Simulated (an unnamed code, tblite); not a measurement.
Removing and adding an electron: Mo(C6H5CCH)(CO)3 (C11H6MoO3). Total charge 0; singlet. Geometry: PBE-D4/def2-SVP. The unnamed code, gas phase; energy differences of separate SCF runs; the oxidised species was run as a doublet alone; the reduced species was run as a doublet alone.

```
atom    x (Å)    y (Å)    z (Å)
 Mo1   0.8242   0.2318   0.3899
  C2  -1.0808  -0.4104  -0.8840
  C3  -1.1505  -0.7824  -2.2594
  C4  -1.2492  -1.0986  -3.4388
  C5  -0.8557  -1.3879   0.1397
  C6  -0.8392  -1.0121   1.5230
  C7  -0.9850   0.3499   1.8884
  C8  -1.1998   1.3489   0.8785
  C9  -1.2169   0.9802  -0.4879
 H10  -1.3140  -1.3751  -4.4823
 H11  -0.7149  -2.4378  -0.1494
 H12  -0.6712  -1.7773   2.2925
 H13  -0.9358   0.6435   2.9458
 H14  -1.3104   2.4038   1.1629
 H15  -1.3530   1.7407  -1.2681
 C16   2.2284  -1.1521   0.4790
 O17   3.0362  -1.9942   0.5324
 C18   1.9590   1.3109   1.5871
 O19   2.6053   1.9569   2.3152
 C20   1.8298   1.0036  -1.1243
 O21   2.3933   1.4574  -2.0404
```

In the def2 sets Mo takes a core potential; there is no spin–orbit coupling. The xTB rows come from tblite. Single mean-field runs in def2-TZVP are fitted with def2-universal-jkfit.

```csv
level,−HOMO (eV),vertical IE (eV),−LUMO (eV),vertical EA (eV),HOMO–LUMO gap (eV),IE − EA (eV),remarks
GFN1-xTB,11.25,13.64,9.02,6.68,2.23,6.96,–
GFN2-xTB,9.92,12.27,7.79,5.44,2.13,6.83,–
PBE-D4/def2-TZVP,5.40,7.66,2.83,0.77,2.56,6.88,HOMO above zero (-1 doublet)
r2SCAN-D4/def2-TZVP,5.51,7.62,2.75,0.76,2.75,6.85,HOMO above zero (-1 doublet)
B97M-V/def2-TZVP,5.39,7.50,2.68,0.66,2.71,6.84,HOMO above zero (-1 doublet)
PBE0-D4/def2-TZVP,6.20,7.60,2.08,0.72,4.13,6.88,HOMO above zero (-1 doublet)
BHLYP-D4/def2-TZVP,6.87,7.33,1.15,0.54,5.71,6.79,HOMO above zero (-1 doublet)
ωB97M-V/def2-TZVP,7.99,7.35,0.16,0.47,7.83,6.88,–
```

   A HOMO above zero means that the electron is unbound at that level or that self-interaction error raises the level; the energy of removing that electron tells which. Raw xTB energy differences between charge states are shifted by several eV; the methods need an empirical correction for them. Sets without diffuse functions give affinities that are too small.

Cost: 24 timed runs behind this (inputs of 21 atoms) needed 1 to 2 threads of AMD EPYC 7R13, plus one NVIDIA H100 GPU for 18 of the runs. Of these: BHLYP-D4/def2-TZVP single point in the unnamed code (3 runs), 4 to 6.5 s each on one NVIDIA H100 GPU, with 2 threads; r2SCAN-D4/def2-TZVP single point in the unnamed code (3 runs), 4.9 to 8 s each on one NVIDIA H100 GPU, with 2 threads; wB97M-V/def2-TZVP single point in the unnamed code (3 runs), 8.6 to 19 s each on one NVIDIA H100 GPU, with 2 threads. The times give a sense of scale, and aren't a controlled comparison. The hosts and some GPUs were shared, and the unnamed code was a development build.
